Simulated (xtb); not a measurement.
xtb input (GFN2-xTB):

```bash
xtb mol.xyz --gfn 2 --ohess tight --chrg 0 --uhf 1
```
mol.xyz:
```
9

O      2.49892418    -1.13020533     0.68886834
C      1.29595065    -0.70226555     0.32214927
C      0.95900208     0.52978212    -0.13937691
Se    -0.88673272     0.84757410    -0.31960195
C     -1.02092326    -0.99124566     0.08517650
C      0.10496003    -1.52488697     0.36528697
H      3.13452217    -0.44597431     0.64198883
H     -2.00459054    -1.42118101    -0.05718500
H      0.26786581    -2.61033164     0.52481590
```

Output:

```
           -------------------------------------------------
          |                Calculation Setup                |
           -------------------------------------------------

           -------------------------------------------------
          |                 G F N 2 - x T B                 |
           -------------------------------------------------

        Reference                      10.1021/acs.jctc.8b01176
      * Hamiltonian:
        H0-scaling (s, p, d)           1.850000    2.230000    2.230000
        zeta-weighting                 0.500000
      * Dispersion:
        s8                             2.700000
        a1                             0.520000
        a2                             5.000000
        s9                             5.000000
      * Repulsion:
        kExp                           1.500000    1.000000
        rExp                           1.000000
      * Coulomb:
        alpha                          2.000000
        third order                    shell-resolved
        anisotropic                    true
        a3                             3.000000
        a5                             4.000000
        cn-shift                       1.200000
        cn-exp                         4.000000
        max-rad                        5.000000

          ...................................................
          :                      SETUP                      :
          :.................................................:
          :  # basis functions                  33          :
          :  # atomic orbitals                  32          :
          :  # shells                           16          :
          :  # electrons                        31          :
          :  max. iterations                   250          :
          :  Hamiltonian                  GFN2-xTB          :
          :  restarted?                      false          :
          :  GBSA solvation                  false          :
          :  PC potential                    false          :
          :  electronic temp.          300.0000000     K    :
          :  accuracy                    1.0000000          :
          :  -> integral cutoff          0.2500000E+02      :
          :  -> integral neglect         0.1000000E-07      :
          :  -> SCF convergence          0.1000000E-05 Eh   :
          :  -> wf. convergence          0.1000000E-03 e    :
          :  Broyden damping             0.4000000          :
          :  net charge                          0          :
          :  unpaired electrons                  1          :
          ...................................................

 iter      E             dE          RMSdq      gap      omega  full diag
   1    -17.3797980 -0.173798E+02  0.604E+00    3.36       0.0  T
   2    -17.3852801 -0.548202E-02  0.378E+00    2.97       1.0  T
   3    -17.2016454  0.183635E+00  0.635E+00    3.57       1.0  T
   4    -17.3964186 -0.194773E+00  0.167E+00    3.16       1.0  T
   5    -17.4001616 -0.374304E-02  0.103E+00    3.25       1.0  T
   6    -17.3993787  0.782903E-03  0.795E-01    3.20       1.0  T
[...]
     #   Z          #   Z                                           value/Å
     1   8 O        2   6 C                                       1.3533900
     2   6 C        3   6 C                                       1.3527619
     4  34 Se       5   6 C                                       1.8614293 (max)
     2   6 C        6   6 C                                       1.4342456
     5   6 C        6   6 C                                       1.3547922
     1   8 O        7   1 H                                       0.9636925 (min)
     5   6 C        8   1 H                                       1.0747257
     6   6 C        9   1 H                                       1.0764805

 * 5 distinct bonds (by element types)

   Z      Z             #   av. dist./Å        max./Å        min./Å
   1 H    6 C           2     1.0756031     1.0764805     1.0747257
   6 C    6 C           3     1.3805999     1.4342456     1.3527619
   1 H    8 O           1     0.9636925     0.9636925     0.9636925
   6 C    8 O           1     1.3533900     1.3533900     1.3533900
   6 C   34 Se          1     1.8614293     1.8614293     1.8614293

           -------------------------------------------------
          |               Frequency Printout                |
           -------------------------------------------------
 projected vibrational frequencies (cm⁻¹)
eigval :       -0.00    -0.00    -0.00     0.00     0.00     0.00
eigval :       97.30   322.64   330.95   368.18   381.82   474.77
eigval :      538.87   695.59   720.95   737.63   778.17   941.28
eigval :     1051.81  1116.64  1179.90  1319.10  1436.53  1558.15
eigval :     3108.50  3121.46  3536.38
 reduced masses (amu)
   1: 59.76   2: 55.17   3: 53.06   4: 23.45   5: 20.42   6: 12.95   7: 15.46   8: 12.92
   9: 19.76  10: 17.26  11: 19.23  12: 11.85  13: 18.99  14: 13.32  15:  4.13  16: 15.05
  17:  3.34  18:  9.39  19:  1.75  20:  7.73  21:  4.57  22:  9.33  23: 11.87  24: 11.71
  25:  1.80  26:  1.92  27:  1.87
 IR intensities (km·mol⁻¹)
   1:  0.01   2:  0.01   3:  0.04   4:  0.00   5:  0.04   6:  0.10   7: 38.50   8: 25.00
   9:  9.95  10:102.68  11: 92.43  12:  2.09  13:  4.84  14:  7.64  15: 29.48  16: 43.77
  17: 18.25  18: 18.96  19:  0.44  20:373.07  21:  7.78  22: 12.68  23: 42.02  24:211.42
  25:  2.43  26:  7.57  27: 30.58
 Raman intensities (Ä⁴*amu⁻¹)
   1:  0.00   2:  0.00   3:  0.00   4:  0.00   5:  0.00   6:  0.00   7:  0.00   8:  0.00
   9:  0.00  10:  0.00  11:  0.00  12:  0.00  13:  0.00  14:  0.00  15:  0.00  16:  0.00
  17:  0.00  18:  0.00  19:  0.00  20:  0.00  21:  0.00  22:  0.00  23:  0.00  24:  0.00
  25:  0.00  26:  0.00  27:  0.00
 output can be read by thermo (or use thermo option).
 writing <g98.out> molden fake output.
 recommended (thermochemical) frequency scaling factor: 1.0
           -------------------------------------------------
          |             Thermodynamic Functions             |
           -------------------------------------------------

c1  symmetry found (for desy threshold:  0.10E+00) used in thermo

          ...................................................
          :                      SETUP                      :
          :.................................................:
          :  # frequencies                          21      :
          :  # imaginary freq.                       0      :
          :  linear?                             false      :
          :  only rotor calc.                    false      :
          :  symmetry                               c1      :
          :  rotational number                       1      :
          :  scaling factor                  1.0000000      :
          :  rotor cutoff                   50.0000000 cm⁻¹ :
          :  imag. cutoff                  -20.0000000 cm⁻¹ :
Note: The following floating-point exceptions are signalling: IEEE_UNDERFLOW_FLAG IEEE_DENORMAL
normal termination of xtb
          :.................................................:

    mode    ω/cm⁻¹     T·S(HO)/kcal·mol⁻¹    T·S(FR)/kcal·mol⁻¹   T·S(vib)
   ------------------------------------------------------------------------
       1     97.30    -1.04581 ( 93.48%)    -0.85911 (  6.52%)    -1.03364
   ------------------------------------------------------------------------

   temp. (K)  partition function   enthalpy   heat capacity  entropy
                                   cal/mol     cal/K/mol   cal/K/mol   J/K/mol
 298.15  VIB   8.45                 1986.402     15.270     10.863
         ROT  0.215E+06              888.752      2.981     27.384
         INT  0.182E+07             2875.154     18.251     38.246
         TR   0.171E+28             1481.254      4.968     40.828
         TOT                        4356.4081    23.2192    79.0743   330.8470

       T/K    H(0)-H(T)+PV         H(T)/Eh          T*S/Eh         G(T)/Eh
   ------------------------------------------------------------------------
    298.15    0.694238E-02    0.612007E-01    0.375708E-01    0.236299E-01
   ------------------------------------------------------------------------

         :::::::::::::::::::::::::::::::::::::::::::::::::::::
         ::                  THERMODYNAMIC                  ::
         :::::::::::::::::::::::::::::::::::::::::::::::::::::
         :: total free energy         -17.171069580194 Eh   ::
         ::.................................................::
         :: total energy              -17.194699477448 Eh   ::
         :: zero point energy           0.054258287177 Eh   ::
         :: G(RRHO) w/o ZPVE           -0.030628389923 Eh   ::
         :: G(RRHO) contrib.            0.023629897254 Eh   ::
         :::::::::::::::::::::::::::::::::::::::::::::::::::::

optimized geometry written to: xtbopt.xyz

           -------------------------------------------------
          | TOTAL ENERGY              -17.194699477448 Eh   |
          | TOTAL ENTHALPY            -17.133498812035 Eh   |
          | TOTAL FREE ENERGY         -17.171069580194 Eh   |
          | GRADIENT NORM               0.000224811799 Eh/α |
          | HOMO-LUMO GAP               3.265297342737 eV   |
           -------------------------------------------------

------------------------------------------------------------------------
------------------------------------------------------------------------
 total:
 SCF:
 ANC optimizer:
 analytical hessian:
```
